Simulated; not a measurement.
Trial structure: [iminoborane]+ (intended: bonds B1–N2, B1–H3, N2–H4), every atom displaced at random, sigma 0.20 A.

```xyz
4

B      0.7434     0.0199     0.0574
N     -0.7474    -0.0455    -0.0620
H      1.5400    -0.0323    -0.0969
H     -1.5360     0.0580     0.1015
```
Charge +1, spin multiplicity 2.

**Question.** Does this structure survive relaxation with Hartree-Fock/6-31G, unrestricted, and what comes out?

**Answer.** After 8 energy evaluations the energy has fallen by 134.2 kcal/mol and the intended bonds are there. The end point (C∞v): minimum.

Final geometry:
```xyz
4

B      0.6156    -0.0121    -0.0284
N     -0.6940     0.0137     0.0320
H      1.7709    -0.0349    -0.0817
H     -1.6924     0.0334     0.0781
```

At the end point <S²> = 0.76. This linear structure has bending modes that are not degenerate, as happens for one component of a Π or Δ state; one real determinant describes such a state only in part. The multiplicity was held at 2; other spin states were not compared, and one may lie lower. Bonds are judged by distance (1.2 times the sum of covalent radii, 1.32 for bridging hydrogen, 1.5 where pieces are held stiffly; atoms across a flat four-ring of two O, N, S or halogen bridges, and doubly bridged s-block atoms, are not joined).

The first relaxation and Hessian took about 10 core-seconds (a rough figure).
